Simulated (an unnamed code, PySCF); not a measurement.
B(H)3(HNMe2) (C₂H₁₀BN), SMILES B.CNC (of its parts, which are bonded in the computed structure), neutral, multiplicity 1.

Coordinates come from a PBE-D3(BJ)/def2-SVP optimisation. The isomer is the one that the SMILES or the coordinates give; other isomers of the formula were not compared.

Vertical ionisation energy (IE) and electron affinity (EA) in eV. Rows of orbital energies are one-electron estimates. Where ΔSCF, EOM or ADC give a negative EA the extra electron is unbound and the value depends on the basis.

```csv
level,IE,EA
"−ε(HOMO), −ε(LUMO), PBE0/def2-TZVP (PySCF)",7.66,-0.42
"−ε(HOMO), −ε(LUMO), PBE/def2-TZVP (PySCF)",6.32,0.43
"ΔSCF, CAM-B3LYP/def2-TZVPD (unnamed code), final states of multiplicity 2 and 2",10.26,-0.91
"ΔSCF, PBE/def2-TZVPD (unnamed code), final states of multiplicity 2 and 2",9.92,-0.67
```

Q: What vertical singlet–triplet gap does ΔSCF give with CAM-B3LYP/def2-TZVPD (unnamed code) and with PBE/def2-TZVPD (unnamed code)? (The exact figures need the calculation; the answer reports its results.)

A: 7.10 and 6.49 eV (triplet above singlet where positive).
